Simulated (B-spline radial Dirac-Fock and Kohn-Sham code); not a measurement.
Model: multi-electron Dirac-Fock with separately optimised hole states, Breit and Lamb-shift corrections added in first order. Program: an atomic code on a B-spline grid. The model has no electron correlation.

Q: Identify the element and charge state from the binding energies below (tabulated ground configuration; the least bound level is included).

| level | binding energy (eV) |
| --- | --- |
| K | 14005.2 |
| L1 | 2317.7 |
| L2 | 2128.2 |
| M1 | 702.5 |
| M2 | 632.0 |
| M3 | 623.1 |
| M4,5 | 526.3 |

A: Br¹⁵⁺: Z = 35 with 20 electrons, [Ar] 3d2. The hydrogen-like estimate √(E/Ry) = 32.1 for the K level lies 2.9 below Z; the outermost level, at 526.3 eV, fixes the charge.

Q: An atom or ion in its tabulated ground configuration has these computed binding energies (the last is its least bound level). Which is it?

| level | binding energy (eV) |
| --- | --- |
| L2 | 24948.2 |
| M1 | 7126.5 |
| M2 | 6720.6 |
| N1 | 2313.7 |
| N3 | 1810.4 |
| N6 | 1069.1 |
| O4,5 | 626.8 |

A: Bk²³⁺: Z = 97 with 74 electrons, [Xe] 4f14 5d6.
